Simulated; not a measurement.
Species: Pb V. Configuration: [Kr] 4d10 4f14 5s1 5p6 5d10 6s1 (not the ground configuration). Method: scalar-relativistic Kohn-Sham, SCAN, spin-unpolarised, spherical densities, finite nucleus; meta-GGA in the generalised Kohn-Sham scheme; Fermi nuclear charge, rms radius 5.5012 fm; computed with a radial shooting solver on a logarithmic mesh with Libxc functionals.

Normalised radial functions P(r) = r R(r), r in bohr:

```
   r/bohr * 5d, o 6s (the largest magnitude, 1.03, reaches the edge; | marks zero, & curves that meet)
 0.001286                             *o
 0.002013                             * o
  0.00315                             * o
  0.00493                             * o
 0.007717                             *  o
  0.01208                             * o
  0.01891                             o*
  0.02959                          o  | *
  0.04631                         o   |   *
  0.07249                            o|       *
   0.1135                             |    o   *
   0.1776                             |*o
   0.2779                 *   o       |
    0.435                     *       o
   0.6809                             |           o  *
    1.066                         o   |                          *
    1.655       o                     |                *
     2.59              o              |    *
    4.054                          o  *
    6.345                             &
```

5d: eigenvalue -67.221 eV, 2 radial nodes at r = 0.183, 0.521 bohr, <r> = 1.22 bohr, 90 % of the charge inside 1.82 bohr. 6s: eigenvalue -50.175 eV, 5 radial nodes at r = 0.0187, 0.0753, 0.194, 0.435, 0.998 bohr, <r> = 1.97 bohr, 90 % of the charge inside 2.79 bohr.

The calculation behind this took 0.22 s of wall time on one thread (processor not recorded).
